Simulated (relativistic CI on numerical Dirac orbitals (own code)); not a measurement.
Inner-shell lines of Ru XXXIX

Computed by Dirac-Coulomb-Breit CI, separate exchange-only KLI orbitals for each configuration, a model potential for QED, unscaled Slater integrals (own radial code, finite nucleus).

Configurations in the expansion: 1s2 2s2 2p2, 1s 2s2 2p3, 1s 2s2 2p2 3p, 1s 2s 2p3 3p, 1s2 2s 2p3, 1s 2s 2p4. Levels of other configurations are missing.

The table holds the strongest lines. The upper levels have an inner-shell vacancy. Auger decay, open to those above the ionisation limit, is not computed, and radiative decays to configurations outside the model are missing too. Absolute energies can be off by a few tenths of a per cent, so close lines can change order. LS names give the leading component, which can be well under half, for lower levels too. Brackets number the levels in order of energy.

| λ (Å) | Upper | Lower | A (s⁻¹) | gA (s⁻¹) |
| --- | --- | --- | --- | --- |
| 0.638046 | 1s 2s 2p4 3D_3 [33] | 1s2 2s 2p3 3P°_2 [14] | 1.08e+15 | 7.53e+15 |
| 0.637511 | 1s 2s2 2p3 3D°_3 [19] | 1s2 2s2 2p2 3P_2 [5] | 1.25e+15 | 8.76e+15 |
| 0.635681 | 1s 2s 2p4 3P_2 [29] | 1s2 2s 2p3 3D°_3 [9] | 1.30e+15 | 6.50e+15 |
| 0.634027 | 1s 2s 2p4 5P_3 [24] | 1s2 2s 2p3 5S°_2 [4] | 1.18e+15 | 8.26e+15 |
| 0.632795 | 1s 2s 2p4 3D_1 [28] | 1s2 2s 2p3 3D°_1 [6] | 4.25e+15 | 1.27e+16 |
| 0.632787 | 1s 2s 2p4 3D_3 [33] | 1s2 2s 2p3 3D°_3 [9] | 2.26e+15 | 1.58e+16 |
| 0.632671 | 1s 2s 2p4 5P_2 [32] | 1s2 2s 2p3 3D°_2 [8] | 2.27e+15 | 1.14e+16 |
| 0.63257 | 1s 2s 2p4 3P_1 [37] | 1s2 2s 2p3 1D°_2 [12] | 3.51e+15 | 1.05e+16 |
| 0.632484 | 1s 2s 2p4 5P_2 [25] | 1s2 2s 2p3 5S°_2 [4] | 2.93e+15 | 1.47e+16 |
| 0.632358 | 1s 2s2 2p3 3D°_1 [17] | 1s2 2s2 2p2 3P_0 [1] | 2.73e+15 | 8.19e+15 |
| 0.632206 | 1s 2s 2p4 3P_1 [38] | 1s2 2s 2p3 3P°_1 [13] | 2.05e+15 | 6.14e+15 |
| 0.632073 | 1s 2s2 2p3 3S°_1 [20] | 1s2 2s2 2p2 3P_1 [2] | 3.53e+15 | 1.06e+16 |
| 0.632067 | 1s 2s2 2p3 3P°_2 [27] | 1s2 2s2 2p2 3P_2 [5] | 2.49e+15 | 1.25e+16 |
| 0.632006 | 1s 2s 2p4 5P_1 [26] | 1s2 2s 2p3 5S°_2 [4] | 2.01e+15 | 6.04e+15 |
| 0.631971 | 1s 2s2 2p3 1D°_2 [21] | 1s2 2s2 2p2 1D_2 [3] | 3.62e+15 | 1.81e+16 |
| 0.631843 | 1s 2s 2p4 1D_2 [39] | 1s2 2s 2p3 1D°_2 [12] | 1.36e+15 | 6.78e+15 |
| 0.631824 | 1s 2s 2p4 3S_1 [40] | 1s2 2s 2p3 3P°_2 [14] | 3.57e+15 | 1.07e+16 |
| 0.631623 | 1s 2s 2p4 3P_2 [35] | 1s2 2s 2p3 3D°_3 [9] | 2.62e+15 | 1.31e+16 |
| 0.631545 | 1s 2s 2p4 3P_1 [34] | 1s2 2s 2p3 3D°_2 [8] | 2.72e+15 | 8.15e+15 |
| 0.631304 | 1s 2s2 2p3 1P°_1 [30] | 1s2 2s2 2p2 3P_2 [5] | 3.54e+15 | 1.06e+16 |

Time and hardware: the calculation behind this took 0.57 s of wall time on one thread (processor not recorded).
